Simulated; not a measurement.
```yaml
crystal:
  periodic: [false, false, false]
  atoms:
    - {symbol: Al, position_ang: [-0.505301, -0.599154, 1.725890]}
    - {symbol: C, position_ang: [1.445930, -0.563000, -0.572196]}
    - {symbol: P, position_ang: [-0.552138, 1.455832, -0.510180]}
    - {symbol: C, position_ang: [-1.730369, 0.611484, 0.473599]}
    - {symbol: C, position_ang: [0.549115, 0.333209, -1.448958]}
    - {symbol: C, position_ang: [0.669085, -1.513671, 0.350366]}
    - {symbol: H, position_ang: [-1.501405, -1.548408, 2.575787]}
    - {symbol: H, position_ang: [0.354269, 0.533667, 2.535730]}
    - {symbol: H, position_ang: [2.117694, -1.101349, -1.281942]}
    - {symbol: H, position_ang: [2.115482, 0.093900, 0.027649]}
    - {symbol: H, position_ang: [-0.995008, 2.415432, -1.490149]}
    - {symbol: H, position_ang: [0.276039, 2.257048, 0.326259]}
    - {symbol: H, position_ang: [-2.372673, -0.019965, -0.173239]}
    - {symbol: H, position_ang: [-2.341710, 1.324675, 1.061467]}
    - {symbol: H, position_ang: [-0.130948, -0.280843, -2.080906]}
    - {symbol: H, position_ang: [1.137039, 0.977821, -2.136627]}
    - {symbol: H, position_ang: [0.065160, -2.217834, -0.269541]}
    - {symbol: H, position_ang: [1.399739, -2.158863, 0.886991]}
basis:
  gaussian: {orbitals: def2-TZVPD, initial_orbitals: start.molden}
total_charge: -1
magnetization: {spin_polarized: true, initial_magnetization: 1}
hamiltonian: {xc: {name: wB97X-V}}
scf: {omitted_lower_state_checks: [starts]}
output: {orbitals: {seedname: orbitals}}
```

The file start.molden holds the orbitals of an earlier run on this structure, at another level or in another basis.

```sh
$ dft run in.yaml --threads 4 --pin off --events-out ev --progress --plain --max-ram 4787MiB
```

**Question.** Does this run fit into the memory that it is given?

**Answer.** No. It has 342 basis functions, and the program plans for 6 GiB where 5 GiB are given.

Timing: the wB97X-V/def2-TZVPD single point behind this (18 atoms in its input) lasted 6 s of wall time on 4 threads of Arm Neoverse V2. The host was shared with other jobs. The program was a development build.
